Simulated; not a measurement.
Cost and difference from CCSD(T) for PH4 (multiplicity 2, 61 basis functions): one start relaxed (with any descent from a saddle) and its vibrations computed at each level with the program in def2-TZVP; correlated levels with the program's default frozen cores. Costs are ratios of processor time on one shared machine, given to one figure, and levels within a factor of 2 count as equal; they include the program's searches for a lower electronic state, finite-difference vibrations and, for the cheapest levels, a share of start-up time. The cheapest run took about 7 core-seconds; the ratios of the correlated levels grow steeply with the size of the molecule.

End geometry at CCSD(T) (unrestricted):

```xyz
5

P      0.0000     0.0000     0.3143
H      1.0780     0.0000    -0.5905
H      0.0000     1.5132     0.4334
H     -1.0780     0.0000    -0.5905
H      0.0000    -1.5132     0.4334
```
Charge 0, spin multiplicity 2.

```tsv
level	relative cost	geometry steps	mean absolute wavenumber difference, modes matched by rank (cm⁻¹)
HF	1	16	71
MP2	2	13	45
CAM-B3LYP	3	13	7
CCSD(T)	20	12	zero by definition
```

CCSD(T) costs about 20 times the cheapest level here. Below it, the mean wavenumber difference runs from 7 cm⁻¹ (CAM-B3LYP) to 71 cm⁻¹ (HF).

CCSD(T) is a level with limits of its own, so these are differences from it and not errors.
